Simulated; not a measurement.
Ideal-gas functions of BClFH₄NSn (`N[BH][SnH]([F])[Cl]`) at 600 K and 1 bar, from a frequency run at PBE0-D4/def2-TZVP.

Molar mass 202.01 g/mol, point group C1 (symmetry number 1), electronic degeneracy 1, moments of inertia 156.012, 352.222, 390.086 u Å². Harmonic wavenumbers (cm⁻¹, unscaled): 62, 95, 131, 167, 266, 368, 493, 518, 568, 588, 597, 723, 873, 915, 1133, 1370, 1642, 1956, 2663, 3566, 3665.

Use S(trans) = R[1.5 ln M + 2.5 ln T − 1.1517]; rotational temperatures θ = 24.2544 K / I; S(rot) = R[ln(√π/σ · √(T³/θAθBθC)) + 1.5]; for each mode x = 1.438777 ν̃/T, S = R[x/(eˣ − 1) − ln(1 − e⁻ˣ)] and H = RT x/(eˣ − 1); 1 cm⁻¹ = 0.0119627 kJ/mol; R = 8.31446 J/(mol·K).

Problem. By hand: the entropy, in J/(mol·K).

Solution. Translation 189.6. Rotation: θ = 0.1555, 0.0689, 0.0622 K, giving 127.4. Vibration, mode by mode: 24.17, 20.63, 17.98, 15.98, 12.19, 9.62, 7.39, 7.03, 6.36, 6.11, 6.01, 4.71, 3.54, 3.27, 2.17, 1.38, 0.81, 0.44, 0.10, 0.02, 0.01, in all 149.9. Electronic 0.0. Sum 466.9 J/(mol·K).

Problem. By hand: H − E and G − E in kJ/mol, counted from the electronic energy.

Solution. Zero-point energy ½ × 22359 × 0.0119627 = 133.7; thermal vibration 43.0; translation, rotation and pV give 4 RT = 20.0. H − E = 196.7 kJ/mol, and G − E = 196.7 − 600 × 466.9/1000 = -83.4 kJ/mol.

Vibration gives 32 % of the entropy, 62.8 J/(mol·K) of it from the modes under 150 cm⁻¹: soft modes count most, and the harmonic formula is weakest for them. The sum counts one conformer and one mirror image; others add a mixing term.

Wall times of runs on this molecule (9 atoms): PBE0-D4/def2-TZVP relaxation, 39 s; PBE0-D4/def2-TZVP vibrational analysis, 2.3 min. They ran on 4 threads (processor not recorded). The program was a development build.
